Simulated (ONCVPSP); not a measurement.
## Hardness and transferability of assorted potentials

Generated with ld1.x 7.5 (TM, RRKJ, ultrasoft, PAW), atompaw 4.2 or ONCVPSP 4.0.1. The cutoff is in Ry: for ld1.x and atompaw files where the sum of valence levels is converged to 10 mRy in a Bessel basis, for ONCV files where the hardest occupied wave has 1 mHa per electron of residual kinetic energy. The error is the largest all-electron minus pseudo excitation energy over each file’s own test configurations (ionisations up to +4, promotions, holes and added fractions of an electron), all of which were solved. The labels leave out finer settings (local radius, basis sizes, second energies), which also bear on the numbers. Spin-polarised tests are not counted. The rows are a selection from randomly drawn settings: files with unsolved tests, undetermined cutoffs or missed reference levels are left out.

A true bound ghost makes a file unfit for plane-wave use even where its test errors are small: the radial tests pick states by their node count and pass the ghost by.

```tsv
element	potential	cutoff (Ry)	largest error (meV)	bound ghosts
Li	ONCV, PBE, scalar-relativistic, rc 1.00/4.00/4.40 (spd), local smoothed, core correction no, reference 1s2 2s0.75 2p0.25, qcut 15.6/1.9/2.1, projectors 2/3/2	137	+348	none
Tc	ONCV, PBE, scalar-relativistic, rc 1.18/1.74/1.32 (spd), local smoothed, core correction no, reference 4s2 4p6 4d4, qcut 4/7.6/6.7, projectors 2/2/1	176	+8.5	none
Rh	ONCV, PBE, scalar-relativistic, rc 2.45/2.15/1.50 (spd), local smoothed, core correction no, reference 4d8 5s0.5, qcut 2.1/3.3/7.4, projectors 2/2/2	53	-42	s
Sb	ONCV, PBEsol, fully relativistic, rc 1.50/1.25/0.95 (spd), local smoothed, core correction no, reference 4s2 4p6 4d10 5s2 5p3, qcut 9.8/11/10.2, projectors 3/2/2	105	+3.0	none
W	ONCV, revPBE, scalar-relativistic, rc 2.05/1.95/1.30 (spd), local smoothed, core correction yes, reference 5s2 5p6 5d4 6s1, qcut 5.2/6/4.3, projectors 3/2/2	29	-781	none
Pa	ONCV, LDA (Perdew-Wang 92), scalar-relativistic, rc 2.80/2.40/1.75/1.60 (spdf), local smoothed, core correction yes, reference 5d10 5f2 6s2 6p6 6d1 7s0.5, qcut 4.3/5.2/8.9/9.6, projectors 2/1/3/1	73	+5.5	s
Pu	ONCV, PBE, scalar-relativistic, rc 2.10/3.10/1.20/1.20 (spdf), local f, core correction yes, reference 5d10 5f6 6s2 6p6 7s1 7p1, qcut 5.7/4.5/10.5/8.2, projectors 2/2/2/0	353	+78	none
Fm	ONCV, PBE, scalar-relativistic, rc 2.30/2.70/2.10/1.45 (spdf), local smoothed, core correction no, reference 5f12 6s2 6p6 7s1, qcut 6.3/6.3/5/13.6, projectors 2/2/2/2	130	+61	none
```

Task: Fill in the row for At: ONCV, LDA (Perdew-Wang 92), scalar-relativistic, rc 1.50/2.35 (sp), local smoothed, core correction yes, reference 6s1.5 6p5.5, qcut 3.9/3.4, projectors 2/2.

Result: cutoff 100 Ry, largest error -24 meV, bound ghosts: s.

Timing: 9 timed runs behind this took 2.7 to 6.6 s of wall time each (median 4.6 s), on one thread (processor not recorded).
